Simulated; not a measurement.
All-electron atom: Co3+ in [Ar] 3d5 4p1 (not the ground configuration). Method: scalar-relativistic Kohn-Sham, r2SCAN, spin-polarised, spherical densities, finite nucleus; open shells are filled with parallel spins first; meta-GGA in the generalised Kohn-Sham scheme; Fermi nuclear charge, rms radius 3.7875 fm; computed with a radial shooting solver on a logarithmic mesh with Libxc functionals.

Unscreened Slater integrals over Kohn-Sham orbitals (cm^-1). They are taken over the spin-up orbitals.

| integral | value |
|---|---|
| F0(4p,4p) | 82644 |
| F2(4p,4p) | 44395 |
| F0(4p,3d) | 105110 |
| F2(4p,3d) | 25466 |
| G1(4p,3d) | 9492.6 |
| G3(4p,3d) | 8606.4 |
| F0(4p,3p) | 106270 |
| F2(4p,3p) | 23013 |
| G0(4p,3p) | 5913.2 |
| G2(4p,3p) | 6938.3 |
| F0(4p,3s) | 106640 |
| G1(4p,3s) | 6812.0 |
| F0(3d,3d) | 229520 |
| F2(3d,3d) | 109100 |
| F4(3d,3d) | 68480 |
| F0(3d,3p) | 238830 |
| F2(3d,3p) | 115000 |
| G1(3d,3p) | 141360 |
| G3(3d,3p) | 86824 |
| F0(3d,3s) | 243280 |
| G2(3d,3s) | 108390 |
| F0(3p,3p) | 250770 |
| F2(3p,3p) | 126140 |
| F0(3p,3s) | 255450 |
| G1(3p,3s) | 169680 |
| F0(3s,3s) | 260570 |

Derived for the open shells (J is the average intra-shell exchange parameter used in DFT+U). 3d: Racah B = F2/49 - 5 F4/441 = 1450 cm^-1, C = 35 F4/441 = 5435 cm^-1, C/B = 3.75, F4/F2 = 0.628, J = (F2 + F4)/14 = 12680 cm^-1. 4p: J = F2/5 = 8879 cm^-1.

Timing: the run behind this took 0.18 s (wall time) on one thread (processor not recorded).
